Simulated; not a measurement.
Results of a calculation; reference values are marked as such.
Neutral calcium, configuration [Ar] 4s2 (the NIST ground configuration).

Level of theory: non-relativistic Kohn-Sham, exchange-only LDA, spin-polarised, spherical densities, point nucleus (a radial shooting solver on a logarithmic mesh with Libxc functionals).

Energy parts (hartree):
total: -674.16012
kinetic: 674.16012
electron-nucleus: -1600.40648
Hartree: 284.60922
exchange: -32.52298

Orbitals (lengths in bohr, moments of r in powers of bohr; <r^-3> diverges for s and p1/2; r(90%) holds 90 % of the orbital's charge):
1s: occ. 2; eigenvalue (hartree) -143.8486; <1/r> 19.49; r(90%) 0.138
2s: occ. 2; eigenvalue (hartree) -14.98114; <1/r> 3.993; r(90%) 0.573
2p: occ. 6; eigenvalue (hartree) -12.21829; <r^-3> 182.7; <1/r> 3.929; r(90%) 0.543
3s: occ. 2; eigenvalue (hartree) -1.65585; <1/r> 1.201; r(90%) 1.75
3p: occ. 6; eigenvalue (hartree) -0.98139; <r^-3> 19.34; <1/r> 1.074; r(90%) 1.98
4s: occ. 2; eigenvalue (hartree) -0.11136; <1/r> 0.3167; r(90%) 6.23

The highest occupied level is 4s at -3.030 eV. Summed over all electrons, <r^2> = 55.01 bohr^2, which gives a Langevin (diamagnetic) susceptibility term of -43.6 x 10^-6 cm^3/mol.

Timing: the calculation behind this took 0.14 s of wall time on one thread of Arm Neoverse N1. The host was shared with other jobs, which can slow a run.
